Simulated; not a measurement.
Removal energies from the roentgenium ion Rg4+, [Rn] 5f14 6d7, by Delta-SCF beside the eigenvalue of the level emptied. Calculated with a radial shooting solver on a logarithmic mesh with Libxc functionals: scalar-relativistic Kohn-Sham, BLYP, spin-polarised, spherical densities, finite nucleus; Fermi nuclear charge, rms radius of each element as measured or else 0.836 A^(1/3) + 0.57 fm. Open shells are filled with parallel spins first.

removed from              final configuration  Delta-SCF (eV)  -eigenvalue (eV)
6d                              [Rn] 5f14 6d6          55.299            48.955
6p                          [Hg] 5f14 6p5 6d7          109.90            102.17
5f                              [Rn] 5f13 6d7          121.54            110.69
6s            [Xe] 4f14 5d10 5f14 6s1 6p6 6d7          181.92            173.07

Timing: 5 timed runs behind this took 0.29 s of wall time each, on one thread (processor not recorded).
